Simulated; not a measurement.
Input: A basis named .json is the Basis Set Exchange file of that set.

Input:
```yaml
crystal:
  periodic: [false, false, false]
  atoms:
    - {symbol: In, position_ang: [0.00000000, 0.00000000, 0.00000000]}
basis:
  gaussian:
    orbitals: def2-QZVPPD.json
    fitting: {mean_field: def2-universal-jkfit, correlation: def2-QZVPPD-RIFIT.json}
total_charge: 1
magnetization: {spin_polarized: false}
correlation: {method: mp2, electrons: outside_noble_gas}
scf: {lower_state_search: full}
```

### Question
Predict the final energy.

### Answer
-189.04332 Eh (RI-MP2/def2-QZVPPD). The basis has 88 functions. This is closed-shell In⁺ with the def2 effective core potential in place of the inner electrons, so it is not an all-electron energy. The 9 orbitals of the 4s, 4p and 4d shells are frozen, and only the 5s pair is correlated.
